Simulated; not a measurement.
Results of a calculation; reference values are marked as such.
Species: Mo8+. Configuration: [Ar] 3d10 4s2 4p4.

Level of theory: Dirac Kohn-Sham, RPBE, spin-unpolarised, spherical densities, point nucleus; open shells fill j = l - 1/2 first (a radial shooting solver on a logarithmic mesh with Libxc functionals).

Energy parts (hartree):
| part | energy |
|---|---|
| total | -4031.82113 |
| kinetic | 4181.86132 |
| electron-nucleus | -9574.00530 |
| Hartree | 1480.01072 |
| exchange-correlation | -119.68787 |

Orbitals (lengths in bohr, moments of r in powers of bohr; r(max) is where P^2 peaks):
orbital  occ.  eigenvalue (hartree)   <1/r>   r(max)      <r>      <r^4>
1s1/2       2             -733.1800   43.56  0.02287  0.03516  7.205e-06
2s1/2       2             -107.8128   9.916   0.1297   0.1533   0.001332
2p1/2       2             -99.57124   9.890   0.1009   0.1307  0.0008850
2p3/2       4             -95.65437   9.417   0.1048   0.1353  0.0009908
3s1/2       2             -22.37598   3.400   0.3833   0.4275    0.06779
3p1/2       2             -19.24090   3.300   0.3704   0.4219    0.06994
3p3/2       4             -18.59181   3.186   0.3797   0.4322    0.07673
3d3/2       4             -13.06342   3.002   0.3201   0.4103    0.07832
3d5/2       6             -12.93979   2.973   0.3228   0.4136    0.08066
4s1/2       2              -6.77354   1.330   0.9588    1.033      2.073
4p1/2       2              -5.79809   1.241    1.004    1.092      2.668
4p3/2       2              -5.68030   1.212    1.024    1.113      2.862
4d3/2       0              -4.12427   1.036    1.140    1.267      5.149
4d5/2       0              -4.10592   1.030    1.146    1.273      5.242
4f5/2       0              -2.60338  0.7324    1.363    1.603      13.93
4f7/2       0              -2.60229  0.7317    1.364    1.604      13.96
5s1/2       0              -3.10951  0.6641    2.017    2.047      29.55
5p1/2       0              -2.75565  0.6229    2.151    2.184      38.81
5p3/2       0              -2.71843  0.6133    2.180    2.212      40.78

The highest occupied level is 4p3/2 at -154.57 eV. Summed over all electrons, <r^2> = 11.82 bohr^2, which gives a Langevin (diamagnetic) susceptibility term of -9.37 x 10^-6 cm^3/mol. The density falls to 0.001 e/bohr^3 at r = 2.39 bohr. For comparison, the ionisation energy in NIST's Atomic Spectra Database is 164.1 eV (measured). In exact Kohn-Sham theory the highest level is minus the ionisation energy, but local and semilocal functionals leave it too shallow, through self-interaction and a potential that decays too fast; potentials with the right tail come closer.

Beside tabulated values, note that spin-unpolarised runs miss the spin-polarisation part of the exchange energy of open shells.

The calculation behind this took 0.14 s on one thread (processor not recorded).
